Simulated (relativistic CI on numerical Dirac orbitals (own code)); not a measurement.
## Mc⁶⁶⁺: sensitivity of the levels to the model

Base calculation: Dirac-Coulomb-Breit CI, KLI orbitals optimised for each configuration, QED by a radiative potential, unscaled Slater integrals.

CI space (outside the closed core [Ar] 3d10): 4s2 4p6 4d10 4f3, 4s2 4p6 4d9 4f4, 4s2 4p6 4d10 4f2 5s, 4s2 4p5 4d10 4f4, 4s2 4p6 4d10 4f 5s2, 4s2 4p6 4d10 4f2 5p, 4s2 4p4 4d10 4f5, 4s2 4p6 4d9 4f3 5s, 4s 4p6 4d10 4f4, 4s2 4p6 4d10 4f 5s 5p, 4s2 4p6 4d10 4f2 5d, 4s2 4p6 4d9 4f2 5s2, 4s2 4p6 4d9 4f3 5p, 4s2 4p6 4d10 4f 5s 5d, 4s2 4p6 4d10 4f 5p2, 4s2 4p6 4d10 4f2 5f, 4s2 4p6 4d10 4f2 5g, 4s2 4p6 4d10 4f 5p 5d, 4p6 4d10 4f5, 4s2 4p5 4d10 4f3 5s, 4s2 4p6 4d10 4f2 6s, 4s2 4p5 4d10 4f2 5s2, 4s2 4p6 4d10 4f 5d2, 4s2 4p6 4d10 4f2 6p, 4s2 4p6 4d10 4f2 6d, 4s2 4p6 4d10 4f2 6g, 4s 4p6 4d10 4f2 5s2, 4s2 4p6 4d10 4f2 7s, 4p6 4d10 4f4 5s. Levels of other configurations are missing.

Variants: (1) valence Slater integrals scaled by 0.9; (2) Breit term removed. Shifts of the energy above 4s2 4p6 4d10 4f3 4I°_9/2, in cm⁻¹, for the lowest level and the first level of each name with at least 55 % of one term (blank where a level changes its place among those of its configuration and J or its character, or is not in the variant):

| Level | Base | Δ(1) | Δ(2) |
| --- | --- | --- | --- |
| 4s2 4p6 4d10 4f3 4I°_9/2 | 0 | 0 | 0 |
| 4s2 4p6 4d10 4f3 4I°_11/2 | 394382 | +2241 | +12331 |
| 4s2 4p6 4d10 4f3 2K°_13/2 | 472041 | -5545 | +17814 |
| 4s2 4p6 4d10 4f3 4F°_5/2 | 475566 | -5089 | +6185 |
| 4s2 4p6 4d10 4f3 4D°_1/2 | 546227 | -12022 | +5593 |
| 4s2 4p6 4d10 4f3 4I°_13/2 | 820766 | +809 | +25093 |
| 4s2 4p6 4d10 4f3 2H°_11/2 | 882083 | -4764 | +23861 |
| 4s2 4p6 4d10 4f3 2D°_5/2 | 927040 | -8400 | +17982 |
| 4s2 4p6 4d10 4f3 2P°_1/2 | 950206 | -10602 | +16123 |
| 4s2 4p6 4d10 4f3 2I°_13/2 | 952955 | -12237 | +28253 |
| 4s2 4p6 4d10 4f3 2L°_17/2 | 961892 | -13613 | +34948 |

At this charge energies of transitions that change n are usually good to better than 1 %, and those within a shell (Δn = 0) to a few per cent.

Ionisation energy from the two ground configurations alone: base 4528.58 eV; Breit term removed 4531.22 eV.

LS names give the leading component of a level, which can be under half, so a name can repeat, a term be missing and a line seem to break the LS rules.

Run times: 3 timed runs behind this needed 23 to 25 s of wall time each, on one thread (processor not recorded).
